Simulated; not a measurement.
Species: trifluoro(methyl)silane, CH3F3Si, net charge 0, singlet state. 
Geometry from a B3LYP-D3(BJ)/def2-TZVP optimisation:
```
Si
F 1 1.5847
F 1 1.5847 2 107.11
F 1 1.5847 2 107.11 3 114.64
C 1 1.8327 2 111.74 3 -122.68
H 5 1.0910 1 110.56 2 -60.00
H 5 1.0910 6 108.36 1 -121.31
H 5 1.0910 6 108.36 7 -117.39
```

Atomisation energy built up term by term with the program (kcal/mol; UHF references for open shells; valence terms freeze the core; atomic spin-orbit terms are left out). CBS marks a two-point X^-3 extrapolation of the correlation energy; Hartree-Fock from the larger set (for Q and 5 zeta extrapolated as (X+1)exp(-9√X)).

```
term                                            basis  kcal/mol
-----------------------  ----------------------------  --------
Hartree-Fock             CBS(cc-pV(Q+d)Z,cc-pV(5+d)Z)    625.74
CCSD correlation         CBS(cc-pV(Q+d)Z,cc-pV(5+d)Z)    184.45
(T)                      CBS(cc-pV(Q+d)Z,cc-pV(5+d)Z)     12.08
core correlation                            cc-pwCVTZ      1.45
scalar relativity (X2C)    cc-pVTZ-DK against cc-pVTZ     -1.69
sum: De                                                   822.0
```

(T) makes 1.5 % of the CCSD(T) atomisation energy; under 5 % is typical of single-reference molecules.
